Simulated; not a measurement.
F2H4O2Si2, SMILES `O[Si@H](F)[Si@H](O)F`. The species carries charge 0 and has multiplicity 1.

Cartesian coordinates in Å:
```
O -0.754 -0.707 1.774
Si 0.659 -0.374 1.013
F 1.482 0.740 1.817
Si 0.222 0.483 -1.148
O -1.389 0.442 -1.446
F 1.012 -0.432 -2.199
H -1.431 -0.029 1.797
H 1.434 -1.633 1.066
H 0.624 1.888 -1.381
H -1.861 -0.378 -1.294
```

Question: What are the harmonic wavenumbers in cm⁻¹ at PBE0-D4/def2-TZVP (finite differences of forces, unscaled)? (An estimate is asked.)

Answer: the program gave: 22, 93, 138, 190, 202, 297, 328, 331, 387, 460, 753, 766, 792, 819, 825, 884, 891, 906, 934, 949, 2247, 2252, 3913, 3913.

Question: Is this a minimum?

Answer: Yes, all 24 modes are real.

Question: Give the ideal-gas thermochemistry at 298.15 K and 1 bar (rigid rotor, harmonic oscillator; point group C2, symmetry number 2).

Answer: Zero-point energy 139.3 kJ/mol; H(298) − E = 164.7 kJ/mol; entropy 386.1 J/(mol·K), of which translation 169.6, rotation 113.2, vibration 103.3; G(298) − E = 49.6 kJ/mol. Modes under 100 cm⁻¹ are hindered rotations or soft bends, so the harmonic entropy is rough.

Question: Rotational constants (cm⁻¹)?

Answer: 0.1139, 0.04705, 0.03954.

Wall-clock times of runs on this molecule (10 atoms): PBE0-D4/def2-TZVP relaxation, 34 s; PBE0-D4/def2-TZVP vibrational analysis, 3.2 min. They ran on 4 threads (processor not recorded). The program was a development build.
